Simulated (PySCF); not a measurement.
Bonds (- single, = double, # triple, : aromatic): C1-Si2 1.895 Å, Si2-O3 1.632 Å, O3-Si4 1.615 Å, Si4-C5 1.914 Å, C5-F6 1.383 Å. C1 carries H7, H8, H9; Si2 carries H10, H11; Si4 carries H12, H13; C5 carries H14, H15.

How the numbers were obtained: σ from GIAO-PBE0/pcSseg-1, structure optimised with GFN2-xTB, in PySCF (one averaged value for each set of equivalent atoms, single conformer, isolated molecule, no relativistic terms).

Chemical shifts δ = σref − σ; ¹³C (186.93 ppm) and ¹H (31.72 ppm) and ²⁹Si (349.16 ppm) vs TMS; ¹⁷O (336.08 ppm) against H2O; ¹⁹F (170.95 ppm) vs CFCl3, all at this level.

```csv
atoms,nucleus,count,Hirshfeld charge,δ (ppm)
H14/H15,¹H,2,0.04,4.97
H12/H13,¹H,2,-0.08,?
C5,¹³C,1,-0.07,?
O3,¹⁷O,1,-0.30,21.0
H10/H11,¹H,2,-0.08,5.19
Si2,²⁹Si,1,0.42,-18.7
H7/H8/H9,¹H,3,0.05,?
Si4,²⁹Si,1,0.41,-34.8
C1,¹³C,1,-0.22,-0.6
F6,¹⁹F,1,-0.14,-315.2
```

Q: Complete the table.

A: 
- C5: 78.1 ppm, sp3 CH2 bonded to F and Si; the inductive effect lowers its shielding
- H12/H13: 5.15 ppm, hydrogen on a silicon bonded to C, O
- H7/H8/H9: 0.35 ppm, hydrogen on a methyl carbon bonded to Si; an electropositive neighbour shields it, as in TMS itself

Shifts are as computed. Against solution values, carbons near 30 ppm lie about +3 ppm off and those near 130 ppm about +5 ppm. Of 1211 compounds with measured shifts, 218 miss one by over three times the rms of a fit or turn the order of signals round; such compounds aren't used in these exercises. Unscaled 19F shifts against computed CFCl3 carry errors that often reach 10 to 50 ppm. Experimental scales use liquid or dissolved standards, which lie at an offset from isolated H2O (liquid H2O: subtract about 36 ppm).

Run time: the PBE0/pcSseg-1 NMR shielding run behind this (15 atoms in its input) took 32 s of wall time on one thread (processor not recorded).
